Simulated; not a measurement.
Gas-phase electronic energies from the program, PBE0-D4/def2-TZVP geometries. CCSD(T)/CBS is the MP2 limit (def2-TZVPP, def2-QZVPP) plus CCSD(T) − MP2 in def2-TZVPP, frozen cores. This one scheme is used for every species. DFT in def2-TZVPP. Each species was taken in one conformer, which may not be the lowest.

Reaction (ligand exchange at the Si–F bond): `C=C[SiH](F)OC` + NH₃ → `C=C[SiH](N)OC` + H–F

| species | PBE0-D4 energy (Eh) |
| --- | --- |
| `C=C[SiH](F)OC` | -582.86963 |
| NH₃ | -56.51608 |
| `C=C[SiH](N)OC` | -538.95990 |
| H–F | -100.39410 |

Q: Work out ΔE.

A: ΔE = (-538.95990) + (-100.39410) − (-582.86963) − (-56.51608) = 0.03171 Eh = +83.3 kJ/mol. CCSD(T)/CBS gives +86.9 kJ/mol.

Largest T1 diagnostic among the species: 0.012.

The D4 term adds −5.3 kJ/mol with B3LYP and −2.9 kJ/mol with PBE0; it sums over pairs of atoms, weighted by their polarisabilities, and B3LYP, whose exchange is more repulsive, gets the larger term. In def2-TZVPP, CCSD(T) changes the Hartree–Fock value by −14.9 kJ/mol (the triples alone add −2.0 kJ/mol) and MP2 changes it by −17.8 kJ/mol.

B3LYP here is the variant with VWN-RPA as its local correlation; programs differ in this.

Wall-clock times of runs on species here (2 to 15 atoms): PBE0-D4/def2-TZVP vibrational analysis (2 runs), 1.2 to 7.5 s each on 2 threads; MP2/def2-QZVPP single point (2 runs), 9.5 to 36 s each on one NVIDIA H100 GPU, with 2 threads. The processor was AMD EPYC 7R13 (where recorded). Some hosts and some GPUs were shared, so the times are rough. The program was a development build.
